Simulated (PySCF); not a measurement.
## Vertical ionisation of several complexes

Computed with PySCF 2.14.0, BP86, def2-SVP on the ligands and scalar-relativistic core potentials on the metal (def2; Stuttgart 1997 for actinides; CRENBL for Ra), no spin-orbit coupling, vacuum. One electron is taken off at the relaxed geometry; the lower of the one or two spin states computed is given. Charges are Mulliken's.

```
 compound    state  point group  M–first ligand (Å)  ionisation energy (eV)  −ε(HOMO) (eV)  state after  change of charge on M (e)  spin on M after (e)
 Pb(CH3)I  singlet           Cs               2.330                    8.25           5.55      doublet                       0.31                 0.15
     HgF2  singlet          D∞h               1.936                   12.13           8.01      doublet                       0.42                 0.10
     WOF3  doublet           Cs               1.713                    9.31           5.72      singlet                       0.46                 0.00
OsO3(OH)2  singlet           C2               1.736                   11.40           8.19      doublet                       0.14                -0.20
```

Problem. What follows for compound Tl(CCH)3, state singlet, point group D3h, M–first ligand (Å) 2.134?

Solution. ionisation energy (eV): 9.32, −ε(HOMO) (eV): 6.91, state after: doublet, change of charge on M (e): 0.18, spin on M after (e): -0.02.

One start shape was tried for each compound. Distances are means of the shortest metal–ligand contacts. Open shells may have lower solutions than those found.

Time and hardware: 16 timed runs behind this (inputs of 3 to 10 atoms) needed 1.4 s to 2.2 min of wall time each (median 19 s), on 2 threads of various AMD EPYC, Arm Neoverse and Intel Xeon processors. The hosts were shared with other jobs, which can slow a run.
